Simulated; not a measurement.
Input (CAM-B3LYP/def2-TZVP):

Input:
```yaml
crystal:
  periodic: [false, false, false]
  atoms:
    - {symbol: Lu, position_ang: [-0.00000000, -0.00000000, -0.21590825]}
    - {symbol: F, position_ang: [0.00000000, 0.00000000, 1.70327618]}
basis:
  gaussian:
    orbitals: def2-TZVP
hamiltonian:
  xc: {name: CAM-B3LYP}
magnetization: {spin_polarized: true, initial_magnetization: 2}
```

End of the output:

```
integrals: 0.07 GiB planned
995 factors; their error is unknown
integrals: 0.11 GiB planned
129 factors; integrals over basis functions are off by at most 5.1e-4 eV
mean field: 0.82 GiB planned
mean field evaluation 1: about -36352.0969 eV, gradient 3.3e1 eV
mean field evaluation 2: about -36343.6425 eV, gradient 6.9e1 eV
mean field evaluation 4: about -36355.2863 eV, gradient 6.0e0 eV
mean field evaluation 8: about -36355.3209 eV, gradient 1.0e-1 eV
mean field evaluation 16: about -36355.4136 eV, gradient 2.1e-3 eV
mean field evaluation 32: about -36355.4045 eV, gradient 1.1e0 eV
mean field -36355.41361324 eV, -1336.0368077022 hartree, gradient 9.7e-6 eV, S^2 2.001130; 2 other end points of the search recorded, 0 dependent functions left out
reference -36355.41370375 eV, -1336.0368110283 hartree; 27, 25 occupied and 100, 102 virtual orbitals, 995 factors
Total energy: -36355.41370375 eV, -1336.0368110283 hartree
```

This state (charge 0, triplet) is run at the relaxed geometry of the species with charge 0 and multiplicity 1, and is a spin state other than that species' own.
